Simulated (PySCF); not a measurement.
**Db⁷³⁺: ionisation energy**

Db⁷³⁺ [Ar] 3d10 4s2 4p2 (3P) → Db⁷⁴⁺ [Ar] 3d10 4s2 4p1 (2P), as a difference of total energies. Calculation: PySCF 2.14, in an uncontracted even-tempered set (17 s from 14 bohr⁻², ratio 2.5; 14 p from 18 bohr⁻², ratio 2.5; 7 d from 31 bohr⁻², ratio 2.5; 4 f from 81 bohr⁻², ratio 2.7; 4 g from 120 bohr⁻², ratio 2.7); the spin-free X2C one-electron Hamiltonian (Gaussian nucleus). Correlated levels: outer shells: [Ne] frozen; virtual orbitals above 40 to 60 times the deepest correlated orbital energy dropped. The calculations carry no spin-orbit coupling.

```csv
method,ionisation energy (eV)
UHF,5814.8
LDA,5817.2
PBE,5816.6
PBE0,5816.5
r2SCAN,5816.9
MN15,5824.4
B2PLYP,5816.8
MP2 (outer shells),5816.0
SCS-MP2 (outer shells),5815.7
```

Spin-orbit coupling is strong in these open shells (close to jj coupling). The scalar numbers leave it out and a first-order estimate fails, so it can dominate the gap to the real levels.

Breit and QED terms and the two-electron picture change are absent.

For comparison: 6280 ± 90 eV (theoretical estimate listed by NIST; NIST Atomic Spectra Database, ionization energies).
